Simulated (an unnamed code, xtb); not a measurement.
One start relaxed at several levels (xtb for GFN2-xTB, else the unnamed code in def2-TZVP; correlated levels with the program's default frozen cores; the unnamed code runs restricted): GaF2Cl, start shape: trigonal planar.

```xyz
4

Ga    -0.0928     0.0566    -0.0121
F     -0.1846     1.3363    -1.1868
F     -1.4775    -0.3238     0.9698
Cl     1.7549    -1.0690     0.2291
```
Charge 0, spin multiplicity 1.

MP2 started from a stationary point reached with PBE/def2-TZVP. Bonds are judged by distance (1.2 times the sum of covalent radii, 1.32 for bridging hydrogen, 1.5 where pieces are held stiffly; atoms across a flat four-ring of two O, N, S or halogen bridges, and doubly bridged s-block atoms, are not joined).

| level | first stationary point | lowering from it (kcal/mol) | final structure | point group | Cl–Ga bonds (Å) | F–Ga bonds (Å) | lowest mode (cm⁻¹) | rough cost (core-s, shared machine) |
|---|---|---|---|---|---|---|---|---|
| GFN2-xTB | minimum | 0.0 | same bonds, trigonal planar | C2v | 2.068 | 1.748 | 99 | - |
| PBE | minimum | 0.0 | same bonds, trigonal planar | C2v | 2.114 | 1.751 | 136 | 30 |
| PBE0 | minimum | 0.0 | same bonds, trigonal planar | C2v | 2.096 | 1.729 | 143 | 60 |
| MP2 | minimum | 0.0 | same bonds, trigonal planar | C2v | ___ | ___ | ___ | 100 (from a pre-relaxed start) |

Task: Estimate the withheld MP2 entries.

Result: 
- MP2, Cl–Ga bonds (Å): 2.097
- MP2, F–Ga bonds (Å): 1.730
- MP2, lowest mode (cm⁻¹): 147
